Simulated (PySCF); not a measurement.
Family: strange bonding at carbon and silicon. Gas-phase values, no solvent. Each species was relaxed from one start; no search for lower structures was made at this level. The disilyne relaxed to a butterfly-like form, in which both silyl groups lean over the central Si–Si bond, and not to the trans-bent form known for disilynes. Strings in code marks are SMILES.

Computed with B3LYP-D3(BJ)/def2-SVP run with PySCF. B3LYP has the VWN-RPA correlation part, as in Gaussian. Delta-SCF ions had no search for a lower state. 

```csv
species,vertical ionisation energy (Delta-SCF) (eV),dipole moment (D)
[1.1.1]propellane `C1C23CC12C3`,9.62,0.00
pentasila[1.1.1]propellane `[SiH2]1[Si]23[SiH2][Si]12[SiH2]3`,___,0.00
diboryne with two imidazolylidenes `[B-](#[B-]c1[nH]cc[nH+]1)c1[nH]cc[nH+]1`,4.76,0.03
disilyne with silyl groups `[SiH3][Si]#[Si][SiH3]`,7.93,0.02
twistane `C1CC2CC3CCC2CC13`,9.22,___
```

### Question
Complete the blanks.

### Answer

- pentasila[1.1.1]propellane `[SiH2]1[Si]23[SiH2][Si]12[SiH2]3`, vertical ionisation energy (Delta-SCF) (eV): 8.67
- twistane `C1CC2CC3CCC2CC13`, dipole moment (D): 0.00
